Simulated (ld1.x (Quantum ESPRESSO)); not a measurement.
**Fm: ultrasoft pseudisation with PW91, fully relativistic reference atom.**

The input file (ld1.x (Quantum ESPRESSO) 7.5):

```
&input
   title='Fm', zed=100., rel=2, dft='PW91', iswitch=3,
   config='[Rn] 5f11 6d1 6f-2 7s0.5 7p0', rel_dist='average',
   nld=7, rlderiv=3.50, eminld=-8.0, emaxld=5.0, deld=0.04
 /
 &inputp
   pseudotype=3, tm=.true., lloc=-2, rcloc=1.55,
   nlcc=.true., new_core_ps=.true., rcore=1.10,
   file_pseudopw='Fm.UPF', file_wfcaegen='ae.wfc', file_wfcncgen='nc.wfc', file_beta='beta', file_chi='chi', file_wfcusgen='us.wfc'
 /
8
6S  1  0   2.00   0.00  1.55  1.80  0.0
7S  2  0   0.50   0.00  1.55  1.80  0.0
6P  2  1   6.00   0.00  2.05  2.45  0.0
7P  3  1   0.00   0.00  2.05  2.45  0.0
6D  3  2   1.00   0.00  2.65  3.20  0.0
6D  3  2   0.00   0.30  2.65  3.20  0.0
6F  4  3  -2.00   0.50  2.60  2.85  0.0
6F  4  3  -2.00   2.65  2.60  2.85  0.0
 &test
   configts(1)='6s2 6p6 6d1 7s0.5 7p0'
 /
```

Command:

```bash
ld1.x < Fm.in > Fm.out
```

Resulting log (shortened: banner, matrices, multipoles, cross overlaps and the repeated all-electron block are left out):

```
Program LD1 v.7.5
     --------------------------- All-electron run ----------------------------

     Fm
     dirac relativistic calculation

     atomic number is100.00
     dft =PW91   lsd =0 sic =0 latt =0  beta=0.20 tr2=1.0E-14
     Exchange-correlation= PW91
                           (   1   4   2   2   0   0   0)
     mesh =1297 r(mesh) =  98.97129 a.u. xmin = -7.00 dx = 0.01250
     1 Ry =  13.60569312 eV, c = 137.03599908

     n l j   nl                  e(Ry)          e(Ha)          e(eV)
     Spin orbit split results
     1 0 0.5 1S 1( 2.00)    -10480.3719     -5240.1859   -142592.7238
     2 0 0.5 2S 1( 2.00)     -2022.9474     -1011.4737    -27523.6009
     2 1 0.5 2P 1( 2.00)     -1954.5383      -977.2692    -26592.8488
     2 1 1.5 2P 1( 4.00)     -1524.0119      -762.0059    -20735.2377
     3 0 0.5 3S 1( 2.00)      -524.5498      -262.2749     -7136.8636
     3 1 0.5 3P 1( 2.00)      -493.6963      -246.8482     -6717.0806
     3 1 1.5 3P 1( 4.00)      -392.3215      -196.1608     -5337.8065
     4 0 0.5 4S 1( 2.00)      -140.6628       -70.3314     -1913.8153
     4 1 0.5 4P 1( 2.00)      -126.4761       -63.2381     -1720.7952
     4 1 1.5 4P 1( 4.00)       -98.9533       -49.4766     -1346.3280
     3 2 1.5 3D 1( 4.00)      -345.6148      -172.8074     -4702.3295
     3 2 2.5 3D 1( 6.00)      -326.1802      -163.0901     -4437.9079
     5 0 0.5 5S 1( 2.00)       -33.1736       -16.5868      -451.3499
     5 1 0.5 5P 1( 2.00)       -27.3441       -13.6720      -372.0351
     5 1 1.5 5P 1( 4.00)       -20.2070       -10.1035      -274.9301
     4 2 1.5 4D 1( 4.00)       -77.0760       -38.5380     -1048.6720
     4 2 2.5 4D 1( 6.00)       -72.2012       -36.1006      -982.3468
     6 0 0.5 6S 1( 2.00)        -5.4722        -2.7361       -74.4535
     5 2 1.5 5D 1( 4.00)       -11.8011        -5.9005      -160.5618
     5 2 2.5 5D 1( 6.00)       -10.7454        -5.3727      -146.1980
     4 3 2.5 4F 1( 6.00)       -43.3724       -21.6862      -590.1119
     4 3 3.5 4F 1( 8.00)       -42.0185       -21.0092      -571.6901
     6 1 0.5 6P 1( 2.00)        -3.7240        -1.8620       -50.6681
     6 1 1.5 6P 1( 4.00)        -2.5921        -1.2960       -35.2670
     5 3 2.5 5F 1( 4.71)        -1.5566        -0.7783       -21.1786
     5 3 3.5 5F 1( 6.29)        -1.4046        -0.7023       -19.1105
     6 2 1.5 6D 1( 0.40)        -0.8499        -0.4249       -11.5629
     6 2 2.5 6D 1( 0.60)        -0.7868        -0.3934       -10.7055
     7 0 0.5 7S 1( 0.50)        -0.9997        -0.4999       -13.6020
     7 1 0.5 7P 1( 0.00)        -0.6888        -0.3444        -9.3720
     7 1 1.5 7P 1( 0.00)        -0.5771        -0.2885        -7.8513
     Averaged results
     1 0     1S 1( 2.00)    -10480.3719     -5240.1859   -142592.7238
     2 0     2S 1( 2.00)     -2022.9474     -1011.4737    -27523.6009
     2 1     2P 1( 6.00)     -1667.5207      -833.7603    -22687.7747
     3 0     3S 1( 2.00)      -524.5498      -262.2749     -7136.8636
     3 1     3P 1( 6.00)      -426.1131      -213.0566     -5797.5645
     4 0     4S 1( 2.00)      -140.6628       -70.3314     -1913.8153
     4 1     4P 1( 6.00)      -108.1276       -54.0638     -1471.1504
     3 2     3D 1(10.00)      -333.9541      -166.9770     -4543.6766
     5 0     5S 1( 2.00)       -33.1736       -16.5868      -451.3499
     5 1     5P 1( 6.00)       -22.5860       -11.2930      -307.2984
     4 2     4D 1(10.00)       -74.1511       -37.0755     -1008.8769
     6 0     6S 1( 2.00)        -5.4722        -2.7361       -74.4535
     5 2     5D 1(10.00)       -11.1676        -5.5838      -151.9435
     4 3     4F 1(14.00)       -42.5987       -21.2994      -579.5852
     6 1     6P 1( 6.00)        -2.9694        -1.4847       -40.4007
     5 3     5F 1(11.00)        -1.4697        -0.7349       -19.9969
     6 2     6D 1( 1.00)        -0.8120        -0.4060       -11.0485
     7 0     7S 1( 0.50)        -0.9997        -0.4999       -13.6020
     7 1     7P 1( 0.00)        -0.6143        -0.3072        -8.3582

     final scf error:  1.1E-15 reached in  31 iterations

     Etot =  -69850.186711 Ry,  -34925.093355 Ha, -950360.204969 eV

     Ekin =   90603.412380 Ry,   45301.706190 Ha, 1232722.224732 eV
     Encl = -184938.576216 Ry,  -92469.288108 Ha,-2516217.514594 eV
     Eh   =   25612.361811 Ry,   12806.180906 Ha,  348473.934959 eV
     Exc  =   -1127.384686 Ry,    -563.692343 Ha,  -15338.850067 eV

     normalization and overlap integrals

     s(1S/1S) =  1.000000  <r> =   0.0120  <r2> =    0.0002  r(max) =   0.0069
     s(2S/2S) =  1.000000  <r> =   0.0494  <r2> =    0.0030  r(max) =   0.0421
     s(2P/2P) =  1.000000  <r> =   0.0395  <r2> =    0.0020  r(max) =   0.0300
     s(2P/2P) =  1.000000  <r> =   0.0509  <r2> =    0.0032  r(max) =   0.0396
     s(3S/3S) =  1.000000  <r> =   0.1292  <r2> =    0.0193  r(max) =   0.1203
     s(3P/3P) =  1.000000  <r> =   0.1208  <r2> =    0.0172  r(max) =   0.1116
     s(3P/3P) =  1.000000  <r> =   0.1412  <r2> =    0.0232  r(max) =   0.1313
     s(4S/4S) =  1.000000  <r> =   0.2788  <r2> =    0.0879  r(max) =   0.2678
     s(4P/4P) =  1.000000  <r> =   0.2759  <r2> =    0.0868  r(max) =   0.2611
     s(4P/4P) =  1.000000  <r> =   0.3148  <r2> =    0.1126  r(max) =   0.2996
     s(3D/3D) =  1.000000  <r> =   0.1211  <r2> =    0.0172  r(max) =   0.0997
     s(3D/3D) =  1.000000  <r> =   0.1270  <r2> =    0.0188  r(max) =   0.1049
     s(5S/5S) =  1.000000  <r> =   0.5665  <r2> =    0.3591  r(max) =   0.5460
     s(5P/5P) =  1.000000  <r> =   0.5839  <r2> =    0.3831  r(max) =   0.5528
     s(5P/5P) =  1.000000  <r> =   0.6653  <r2> =    0.4970  r(max) =   0.6265
     s(4D/4D) =  1.000000  <r> =   0.3084  <r2> =    0.1096  r(max) =   0.2850
     s(4D/4D) =  1.000000  <r> =   0.3195  <r2> =    0.1174  r(max) =   0.2959
     s(6S/6S) =  1.000000  <r> =   1.2425  <r2> =    1.7261  r(max) =   1.1415
     s(5D/5D) =  1.000000  <r> =   0.7267  <r2> =    0.5998  r(max) =   0.6669
     s(5D/5D) =  1.000000  <r> =   0.7543  <r2> =    0.6463  r(max) =   0.6923
     s(4F/4F) =  1.000000  <r> =   0.3022  <r2> =    0.1062  r(max) =   0.2484
     s(4F/4F) =  1.000000  <r> =   0.3075  <r2> =    0.1098  r(max) =   0.2515
     s(6P/6P) =  1.000000  <r> =   1.3806  <r2> =    2.1454  r(max) =   1.2304
     s(6P/6P) =  1.000000  <r> =   1.6482  <r2> =    3.0637  r(max) =   1.4475
     s(5F/5F) =  1.000000  <r> =   1.0584  <r2> =    1.3656  r(max) =   0.8145
     s(5F/5F) =  1.000000  <r> =   1.0940  <r2> =    1.4672  r(max) =   0.8248
     s(6D/6D) =  1.000000  <r> =   2.5385  <r2> =    7.5402  r(max) =   1.9785
     s(6D/6D) =  1.000000  <r> =   2.6982  <r2> =    8.5186  r(max) =   2.1061
     s(7S/7S) =  1.000000  <r> =   3.2468  <r2> =   11.8101  r(max) =   2.8429
     s(7P/7P) =  1.000000  <r> =   3.9692  <r2> =   17.6828  r(max) =   3.4292
     s(7P/7P) =  1.000000  <r> =   4.6084  <r2> =   23.6829  r(max) =   4.0850

     ------------------------ End of All-electron run ------------------------

     --------------------- Generating US pseudopotential ---------------------

      Generating local potential from pseudized AE potential:
      Matching radius rcloc =   1.5500
      Enforcing V''(0)=0 (lloc=-2)

      Local pseudo, rcloc= 1.560 Estimated cut-off energy=    13.25 Ry

      Computing core charge for nlcc:

       r > 1.11 : true rho core
      Core charge pseudized with two Bessel functions
      Integrated core pseudo-charge :  33.11

     Fully relativistic calculation: |psi|^2

     Wfc 6S LC norm =  0.99958513 SC norm =  0.00041487 missing  0.00000000

     Wfc 7S LC norm =  0.99994160 SC norm =  0.00005679 missing  0.00000160

     Wfc 6P LC norm =  0.99966713 SC norm =  0.00033287 missing  0.00000000

     Wfc 6P LC norm =  0.99976924 SC norm =  0.00023070 missing  0.00000007

     Wfc 7P LC norm =  0.99996175 SC norm =  0.00003802 missing  0.00000023

     Wfc 7P LC norm =  0.99997076 SC norm =  0.00002608 missing  0.00000316

     Wfc 6D LC norm =  0.99990872 SC norm =  0.00009124 missing  0.00000004

     Wfc 6D LC norm =  0.99992036 SC norm =  0.00007753 missing  0.00000211

      Wfc   6S  rcut= 1.560  Using Troullier-Martins method
      Wfc-us  6S rcutus= 1.813  Estimated cut-off energy=    16.54 Ry

      Wfc   7S  rcut= 1.560  Using Troullier-Martins method
      Wfc-us  7S rcutus= 1.813  Estimated cut-off energy=    32.22 Ry

      Wfc   6P  rcut= 2.054  Using Troullier-Martins method
      Wfc-us  6P rcutus= 2.447  Estimated cut-off energy=    14.73 Ry

      Wfc   6P  rcut= 2.054  Using Troullier-Martins method
      Wfc-us  6P rcutus= 2.447  Estimated cut-off energy=    14.18 Ry

      Wfc   7P  rcut= 2.054  Using Troullier-Martins method
      Wfc-us  7P rcutus= 2.447  Estimated cut-off energy=    27.55 Ry

      Wfc   7P  rcut= 2.054  Using Troullier-Martins method
      Wfc-us  7P rcutus= 2.447  Estimated cut-off energy=    25.89 Ry

      Wfc   6D  rcut= 2.637  Using Troullier-Martins method
      Wfc-us  6D rcutus= 3.221  Estimated cut-off energy=    11.28 Ry

      Wfc   6D  rcut= 2.637  Using Troullier-Martins method
      Wfc-us  6D rcutus= 3.221  Estimated cut-off energy=    11.20 Ry

      Wfc   6D  rcut= 2.637  Using Troullier-Martins method
      Wfc-us  6D rcutus= 3.221  Estimated cut-off energy=    20.16 Ry

      Wfc   6D  rcut= 2.637  Using Troullier-Martins method
      Wfc-us  6D rcutus= 3.221  Estimated cut-off energy=    19.63 Ry

      Wfc   6F  rcut= 2.572  Using Troullier-Martins method
      Wfc-us  6F rcutus= 2.843  Estimated cut-off energy=    18.25 Ry

      Wfc   6F  rcut= 2.572  Using Troullier-Martins method
      Wfc-us  6F rcutus= 2.843  Estimated cut-off energy=    18.19 Ry

      Wfc   6F  rcut= 2.572  Using Troullier-Martins method
      Wfc-us  6F rcutus= 2.843  Estimated cut-off energy=    23.40 Ry

      Wfc   6F  rcut= 2.572  Using Troullier-Martins method
      Wfc-us  6F rcutus= 2.843  Estimated cut-off energy=    23.11 Ry

     ------------------- End of pseudopotential generation -------------------

     Computing logarithmic derivative in   3.49418

       Warning: n=2, l=1 expected 0 nodes, found 1
       Setting wfc to zero for this iteration
       (This warning will only be printed once per wavefunction)

       Warning: n=2, l=0 expected 1 nodes, found 2
       Setting wfc to zero for this iteration
       (This warning will only be printed once per wavefunction)

       Zero norm: self consistency problem; state:  6 (l=  0, j=0.5)
     Message from routine run_pseudo:
     Warning: convergence not achieved
     Computing logarithmic derivative in   3.49418
     Computing the partial wave expansion
     R is outside the sphere for l=    0 j= 0.50
     R is outside the sphere for l=    0 j= 0.50
     R is outside the sphere for l=    1 j= 0.50
     R is outside the sphere for l=    1 j= 0.50
     R is outside the sphere for l=    1 j= 1.50
     R is outside the sphere for l=    1 j= 1.50
     R is outside the sphere for l=    2 j= 1.50
     R is outside the sphere for l=    2 j= 1.50
     R is outside the sphere for l=    2 j= 2.50
     R is outside the sphere for l=    2 j= 2.50
     R is outside the sphere for l=    3 j= 2.50
     R is outside the sphere for l=    3 j= 2.50
     R is outside the sphere for l=    3 j= 3.50
     R is outside the sphere for l=    3 j= 3.50

     ---------------------- Testing the pseudopotential ----------------------

     Fm
     dirac relativistic calculation

     atomic number is100.00   valence charge is 11.00
     dft =PW91   lsd =0 sic =0 latt =0  beta=0.20 tr2=1.0E-14
     mesh =1297 r(mesh) =  98.97129 xmin = -7.00 dx = 0.01250

     n l  j  nl             e AE (Ry)       e PS (Ry)    De AE-PS (Ry)
     1 0 0.5 6S   1( 2.00)       -5.47223       -5.63730        0.16507  !
     2 1 0.5 6P   1( 2.00)       -3.72404       -3.88602        0.16198  !
     2 1 1.5 6P   1( 4.00)       -2.59208       -2.74620        0.15413  !
     3 2 1.5 6D   1( 0.40)       -0.84986       -0.97550        0.12564  !
     3 2 2.5 6D   1( 0.60)       -0.78684       -0.90780        0.12096  !
     2 0 0.5 7S   1( 0.50)       -0.99973       -0.41070       -0.58903  !
     3 1 0.5 7P   1( 0.00)       -0.68883       -0.67078       -0.01804  !
     3 1 1.5 7P   1( 0.00)       -0.57706       -0.59630        0.01925  !

     eps = 1.4E-14  iter =201

     Etot =  -69850.186711 Ry,  -34925.093355 Ha, -950360.204969 eV
     Etotps =  -170.626200 Ry,     -85.313100 Ha,   -2321.487723 eV

     Ekin =      22.234289 Ry,      11.117145 Ha,     302.512914 eV
     Encl =    -139.612152 Ry,     -69.806076 Ha,   -1899.520102 eV
     Ehrt =      47.613446 Ry,      23.806723 Ha,     647.813933 eV
     Ecxc =    -107.719969 Ry,     -53.859985 Ha,   -1465.604842 eV
     (Ecc =     -93.048160 Ry,     -46.524080 Ha,   -1265.984709 eV)
     Epseu=       6.858186 Ry,       3.429093 Ha,      93.310375 eV

     ---------------------- End of pseudopotential test ----------------------
```

A Bessel basis up to 400 Ry misses an occupied level by 0.65 Ry, so cutoffs and ghosts were not judged. Its overlap operator is not positive definite in a basis up to 400 Ry (lowest eigenvalue p1/2 -0.06, d3/2 -0.95, d5/2 -0.65), so the file is unfit for use: the generalised eigenproblem breaks down once the basis is large enough, and its test numbers describe a broken file. The potential misses its own reference levels by up to 8.0 eV, so it is not fit for use.

Generation and configuration tests took about 10 s on one core of a shared server CPU.
